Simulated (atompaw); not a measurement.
Cutoff test, Cm (Z = 96), PAW (atompaw)

```json
{
 "Element": "curium",
 "Generator": "atompaw 4.2.0.5",
 "Type": "PAW",
 "Functional": "LDA (PW92)",
 "Relativity": "scalar-relativistic",
 "Frozen core": "[Xe] 4f14 5d10",
 "Valence charge": "18",
 "Reference configuration": "5f7 6s2 6p6 6d1 7s2 7p0",
 "Partial waves": "6s (bound): rc 2.10 bohr; 7s (bound): rc 3.00 bohr; 6p (bound): rc 2.90 bohr; 7p (bound, empty): rc 2.50 bohr; 6d (bound): rc 3.00 bohr; 6d channel at 4.1 Ry: rc 3.00 bohr; 5f (bound): rc 1.55 bohr; 5f channel at 2.85 Ry: rc 1.55 bohr",
 "Local potential": "bessel scheme, radius 2.50 bohr",
 "Core correction": "smooth core density matched at 3.00 bohr",
 "Augmentation charge": "sinc compensation charge, radius 2.50 bohr; PAW radius 3.00 bohr; waves and projectors: modrrkj vanderbiltortho"
}
```

The pseudo-atom Hamiltonian at the reference potential is diagonalised in spherical Bessel functions j_l(qr) that vanish at 20 bohr, with q² up to the cutoff. All-electron valence levels (Ry): 6s -4.1367, 7s -0.3458, 6p -1.9186, 7p -0.0868, 6d -0.1600, 5f -0.5088.

Problem. How do the lowest levels (Ry) of each channel move with the cutoff, and are there ghosts?

Solution.

| cutoff (Ry) | s #1 | s #2 | s #3 | p #1 | p #2 | p #3 | d #1 | d #2 | f #1 | f #2 | Σ f·Δε (mRy) |
| --- | --- | --- | --- | --- | --- | --- | --- | --- | --- | --- | --- |
| 8 | -4.1255 | -0.3455 | -0.0006 | -1.9172 | -0.0837 | 0.0522 | -0.1591 | 0.0540 | 0.0987 | 0.2069 | 4284.4 |
| 12 | -4.1352 | -0.3457 | -0.0006 | -1.9180 | -0.0867 | 0.0512 | -0.1597 | 0.0539 | 0.0987 | 0.2064 | 4259.0 |
| 18 | -4.1364 | -0.3458 | -0.0006 | -1.9185 | -0.0868 | 0.0512 | -0.1600 | 0.0539 | 0.0985 | 0.2040 | 4252.2 |
| 25 | -4.1366 | -0.3458 | -0.0006 | -1.9186 | -0.0868 | 0.0512 | -0.1600 | 0.0539 | -0.0332 | 0.0996 | 3329.6 |
| 35 | -4.1367 | -0.3458 | -0.0006 | -1.9186 | -0.0868 | 0.0512 | -0.1600 | 0.0539 | -0.4382 | 0.0989 | 494.2 |
| 45 | -4.1367 | -0.3458 | -0.0006 | -1.9186 | -0.0868 | 0.0512 | -0.1600 | 0.0539 | -0.5030 | 0.0989 | 40.6 |
| 55 | -4.1367 | -0.3458 | -0.0006 | -1.9186 | -0.0868 | 0.0512 | -0.1600 | 0.0539 | -0.5060 | 0.0989 | 19.3 |
| 70 | -4.1367 | -0.3458 | -0.0006 | -1.9186 | -0.0868 | 0.0512 | -0.1600 | 0.0539 | -0.5075 | 0.0989 | 9.2 |
| 90 | -4.1367 | -0.3458 | -0.0006 | -1.9186 | -0.0868 | 0.0512 | -0.1600 | 0.0539 | -0.5085 | 0.0989 | 1.8 |
| 110 | -4.1367 | -0.3458 | -0.0006 | -1.9186 | -0.0868 | 0.0512 | -0.1600 | 0.0539 | -0.5086 | 0.0989 | 1.0 |
| 140 | -4.1367 | -0.3458 | -0.0006 | -1.9186 | -0.0868 | 0.0512 | -0.1600 | 0.0539 | -0.5087 | 0.0989 | 0.3 |
| 400 | -4.1367 | -0.3458 | -0.0006 | -1.9186 | -0.0868 | 0.0512 | -0.1600 | 0.0539 | -0.5088 | 0.0989 | 0.0 |

Result: no extra level below or beside the all-electron valence levels (s, p, d, f tested); 10 mRy is reached at 70 Ry and 1 mRy at 110 Ry.

The atompaw run behind this needed 14 s of wall time on one thread (processor not recorded).
